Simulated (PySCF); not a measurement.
Spectra and structures to be paired. Theory: TDDFT PBE0/def2-SVPD, vertical, gas phase, core orbitals frozen in the response in PySCF 2.14.0, density-fitted response routines. Geometries: PBE0-D3(BJ)/def2-SVP; one conformer of each isolated species. Triplets are in the Tamm–Dancoff approximation. Atoms past krypton carry core potentials; spin–orbit coupling is left out.

A. `FC(F)O[C@@H]1COCCO1`
B. `[O+]#[C-]->[Ru+]1234([Cl])(<-[C-]#[O+])<-[cH]5[cH]->1[cH]->2[cH-]->3[cH]->45`
C. `C[CH](C)[GeH]1[CH2]C[CH2]1`
D. `P[SiH2][AsH2]`
E. `C(C(OC)=O)C`

Lowest singlet levels (six at most, fewer where fewer were computed) with oscillator strengths:

1. 3.16 eV (f 0.000); 3.45 eV (f 0.000); 4.03 eV (f 0.008); 4.36 eV (f 0.000); 4.57 eV (f 0.026); 4.68 eV (f 0.001); T1 2.71 eV
2. 5.98 eV (f 0.001); 7.50 eV (f 0.016); 8.02 eV (f 0.105); 8.21 eV (f 0.013); 8.34 eV (f 0.004); 8.59 eV (f 0.000); T1 5.42 eV
3. 7.02 eV (f 0.009); 7.34 eV (f 0.072); 7.63 eV (f 0.033); 7.80 eV (f 0.020); 7.95 eV (f 0.019); 8.31 eV (f 0.022); T1 6.83 eV
4. 6.59 eV (f 0.007); 6.84 eV (f 0.001); 7.06 eV (f 0.010); 7.11 eV (f 0.099); 7.17 eV (f 0.030); 7.34 eV (f 0.032); T1 6.29 eV
5. 6.17 eV (f 0.004); 6.23 eV (f 0.009); 6.28 eV (f 0.005); 6.31 eV (f 0.021); 6.55 eV (f 0.265); 6.67 eV (f 0.048); T1 5.30 eV

Question: Which spectrum belongs to which structure?

Answer: 1 = B, 2 = E, 3 = A, 4 = C, 5 = D.
- A: S1 at 7.02 eV, HOMO→LUMO (96%); Löwdin shares by element: HOMO oxygen 54% or more, carbon 17% or more (atoms not listed hold the other 29%); LUMO carbon 28% or more, hydrogen 10% or more, oxygen 9% or more (atoms not listed hold the other 53%); HOMO -7.55 and LUMO 0.60 eV.
- B: S1 at 3.16 eV, HOMO→LUMO (96%); for S1 the Löwdin share of ruthenium is 30% in HOMO and 45% in LUMO; HOMO -6.68 and LUMO -1.74 eV; point group Cs, 3 of its 6 listed states under f = 0.0005.
- C: S1 at 6.59 eV, HOMO→LUMO (77%), HOMO→LUMO+1 (20%); Löwdin shares by element: HOMO carbon 45% or more, germanium 17% (atoms not listed hold the other 38%); LUMO carbon 21% or more, germanium 17%, hydrogen 6% or more (atoms not listed hold the other 55%); HOMO -7.22 and LUMO 0.56 eV.
- D: S1 at 6.17 eV, HOMO→LUMO+1 (39%), HOMO→LUMO (36%), HOMO-1→LUMO+1 (18%); Löwdin shares by element: HOMO arsenic 60%, silicon 16%, hydrogen 12% or more; LUMO arsenic 26%, silicon 24%, phosphorus 18%, hydrogen 9% or more (atoms not listed hold the other 24%); HOMO -7.55 and LUMO -0.30 eV.
- E: S1 at 5.98 eV, HOMO→LUMO (98%); S1 has the pattern of n→π* at C=O; HOMO -8.07 and LUMO 0.28 eV.

Timing: 5 timed runs behind this (TDDFT PBE0/def2-SVPD; inputs of 9 to 21 atoms) took 38 s to 28 min of wall time each (median 2.7 min), on one thread of Intel Xeon at 2.5 GHz (where recorded). Some hosts were shared with other jobs, which can slow a run.
